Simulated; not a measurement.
A set of 12 reactions (ligand exchange), with CCSD(T)/CBS values in kJ/mol:

| reaction | ΔE |
| --- | --- |
| `C=C[SiH](F)F` + `[SH][GeH3]` → `F[SiH](F)[S][GeH3]` + `C=C` | -63.1 |
| `BC(=O)OC` + `[AlH2][SH]` → `B[S][AlH2]` + `COC=O` | -80.4 |
| `O[SiH2]S[Si](F)(Cl)Cl` + `S[SiH2]Cl` → `F[Si](Cl)(Cl)S[SiH2]Cl` + `O[SiH2]S` | 4.2 |
| `C[BH][GeH2][Cl]` + `S[SiH2]Cl` → `Cl[SiH2][S][GeH2][Cl]` + `BC` | -52.9 |
| `[ZnH][O][GeH3]` + CH₃OH → `C[O][ZnH]` + `[OH][GeH3]` | 25.3 |
| `N=[C](Cl)[GeH3]` + `OC(O)=S` → `OC(=S)[O][GeH3]` + `N=CCl` | -43.9 |
| `B[SiH](O)[SiH3]` + `CC(N)F` → `BNC(C)F` + `O[SiH2][SiH3]` | -157.3 |
| `C=C(F)O[SiH3]` + `[OH][GaH][SH]` → `[SiH3][O][GaH][SH]` + `C=C(O)F` | -17.9 |
| `N[SiH](S)[GaH2]` + `CCN` → `CC[NH][GaH2]` + `N[SiH2]S` | -42.9 |
| `C[SiH](F)Br` + `N[SiH3]` → `C[SiH](F)N[SiH3]` + HBr | 23.2 |
| `[SiH3][CH2][AlH][S][SiH3]` + `NC(N)=O` → `NC(=O)N[SiH3]` + `[CH3][AlH][S][SiH3]` | -43.2 |
| `[BH2][GeH2][SiH3]` + HCl → `[BH2][GeH2][Cl]` + SiH₄ | -47.0 |

Isolated molecules relaxed with PBE0-D4/def2-TZVP; ΔE leaves out vibrations. CCSD(T)/CBS adds triple-zeta CCSD(T) − MP2 to the extrapolated MP2 energy (def2 sets, frozen cores). This one scheme is used for every species. Functionals use def2-TZVPP. B3LYP here is the variant with VWN-RPA as its local correlation; programs differ in this. For Br, Ga, Ge outer-core shells are correlated without core-valence functions, which leaves a few kJ/mol of doubt a bond. Scalar relativity is left out up to krypton. Each species was taken in one conformer, which may not be the lowest. Close contacts that the SMILES don't draw, and that count in the energies: Ga···S 2.70 Å in `N[SiH](S)[GaH2]`.

Question: Give the mean, mean absolute and largest difference (level minus CCSD(T)/CBS, kJ/mol) for: PBE-D4, r2SCAN-D4, PBE0-D4, B3LYP-D4, PBE, r2SCAN, PBE0, HF/def2-TZVPP, MP2/def2-TZVPP, CCSD/def2-TZVPP, MP2/def2-QZVPP, SCS-MP2/def2-QZVPP, HF/CBS(def2), MP2/CBS(def2). (Estimate.)

Answer: the program gave:
| level | mean | mean absolute | largest |
| --- | --- | --- | --- |
| PBE-D4 | 5.3 | 6.7 | 23.4 |
| r2SCAN-D4 | 1.9 | 2.9 | 11.7 |
| PBE0-D4 | 3.1 | 4.3 | 18.2 |
| B3LYP-D4 | -0.9 | 2.6 | -5.6 |
| PBE | 6.1 | 7.4 | 21.3 |
| r2SCAN | 2.1 | 3.0 | 11.4 |
| PBE0 | 3.8 | 4.5 | 16.3 |
| HF/def2-TZVPP | -6.9 | 10.2 | -34.1 |
| MP2/def2-TZVPP | -3.3 | 3.6 | -8.8 |
| CCSD/def2-TZVPP | -1.2 | 2.8 | -5.6 |
| MP2/def2-QZVPP | -3.1 | 3.7 | -9.4 |
| SCS-MP2/def2-QZVPP | -4.1 | 4.5 | -12.1 |
| HF/CBS(def2) | -7.5 | 10.7 | -34.7 |
| MP2/CBS(def2) | -2.6 | 3.7 | -9.7 |

The largest T1 diagnostic in the set is 0.018, for `BC(=O)OC` (customary mark 0.02).

CCSD(T)/CBS is a level of theory with its own doubt, and the functionals carry their triple-zeta basis error, so these figures describe this set and don't rank the functionals.

Wall-clock times of runs on species here (2 to 14 atoms): PBE-D4/def2-TZVPP single point (47 runs), 0.25 to 18 s each on 2 to 4 threads, plus one NVIDIA H100 GPU for 3 of the runs; B3LYP-D4/def2-TZVPP single point (47 runs), 0.25 to 15 s each on 2 to 4 threads, plus one NVIDIA H100 GPU for 3 of the runs; CCSD(T)/def2-QZVPP single point (10 runs), 0.95 to 87 s each on 2 to 4 threads, plus one NVIDIA H100 GPU for 3 of the runs; PBE0-D4/def2-TZVP vibrational analysis (37 runs), 1.5 s to 5.7 min each on 2 to 4 threads, plus one NVIDIA H100 GPU for 2 of the runs. They ran on various AMD EPYC, Arm Neoverse and Intel Xeon processors (where recorded). Some hosts and some GPUs were shared with other jobs. The program was a development build.
